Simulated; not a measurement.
The numbers below are computed, except where a source is named.
Effect of the nuclear size on neutral nobelium, [Rn] 5f14 7s2. Code: a radial shooting solver on a logarithmic mesh with Libxc functionals. Model: Dirac Kohn-Sham, BLYP, spin-unpolarised, spherical densities, finite nucleus; Fermi nuclear charge, rms radius 5.9 fm. The rms radius is varied about that value; shifts are against it.

| rms radius (fm) | total energy shift (eV) | density at nucleus (e/bohr^3) | 1s1/2 shift (meV) | 2s1/2 shift (meV) | 5p1/2 shift (meV) | 6s1/2 shift (meV) | 6p1/2 shift (meV) | 7s1/2 shift (meV) | 7p1/2 (empty) shift (meV) |
|---|---|---|---|---|---|---|---|---|---|
| 4.8548 | -321 | 1.67e+07 | -120000 | -22700 | -42.5 | -79.0 | -1.79 | -3.18 | 1.80 |
| 5.716 | -57.6 | 1.483e+07 | -21500 | -4050 | -7.64 | -14.1 | -0.326 | -0.569 | 0.321 |
| 5.8989 | 0 | 1.45e+07 | 0.000 | 0.000 | 0.000 | 0.000 | 0.000 | 0.000 | 0.000 |
| 6.2764 | 120 | 1.386e+07 | 44900 | 8480 | 16.0 | 29.5 | 0.690 | 1.19 | -0.671 |
| 6.6599 | 245 | 1.327e+07 | 91400 | 17200 | 32.6 | 60.0 | 1.41 | 2.41 | -1.36 |

Slopes of the eigenvalues against <r^2> in GHz/fm^2, as finite differences over the two radii next to the reference (eigenvalue slopes, not the field-shift constants of lines): 1s1/2 2390000, 2s1/2 451000, 5p1/2 851, 6s1/2 1570, 6p1/2 36.6, 7s1/2 63.2, 7p1/2 (empty) -35.7.

Timing: 5 timed runs behind this took 0.21 to 0.22 s of wall time each (median 0.22 s), on one thread (processor not recorded).
